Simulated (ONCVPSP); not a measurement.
PBE ONCV dataset for vanadium, fully relativistic all-electron reference.

* Element: V (Z = 23)
* Generator: ONCVPSP 4.0.1
* Type: optimised norm-conserving Vanderbilt (ONCV)
* Functional: PBE
* Relativity: fully relativistic
* Frozen core: [Ne]
* Valence charge: 13
* Reference configuration: 3s2 3p6 3d3 4s2
* Partial waves: 3s+4s: rc 1.40 bohr, ncon 4, nbas 8, qcut 9 1/bohr, 2 projectors; 3p: rc 1.15 bohr, ncon 5, nbas 9, qcut 11.2 1/bohr, 2 projectors, debl 3.5 Ha; 3d: rc 2.30 bohr, ncon 3, nbas 8, qcut 7.7 1/bohr, 2 projectors, debl 0.5 Ha
* Local potential: polynomial inside 1.00 bohr (lpopt 5, dvloc0 6 Ha)
* Core correction: Teter function, fcfact 2, rcfact 1

Open shells are filled in proportion to 2j + 1.

All-electron outer shells of the reference configuration (PBE, scalar-relativistic, ld1.x):

| shell | level (eV) | outermost node (bohr) | outermost maximum (bohr) |
| --- | --- | --- | --- |
| 2p | -503.16 | – | 0.21 |
| 3s | -70.24 | 0.38 | 0.82 |
| 3p | -44.04 | 0.35 | 0.84 |
| 3d | -5.16 | – | 0.90 |
| 4s | -4.70 | 1.17 | 2.76 |

What the tests gave:

| Property | Result |
| --- | --- |
| Cutoffs needed | 42 Ha and 53 Ha (the cutoffs (Ha) at which the residual kinetic energy of the hardest occupied pseudo-wave falls to 1 and 0.1 mHa per electron) |
| Ghost test | no bound ghost flagged; no localised positive-energy state flagged |
| Configuration tests | 1 of 4 tests not solved or not reliable |
| rms error of d²Exc/dni dnj | 6.95 mHa without and 6.50 mHa with the model core |

Generation and tests took about 6.6 s on one core of a shared server CPU.
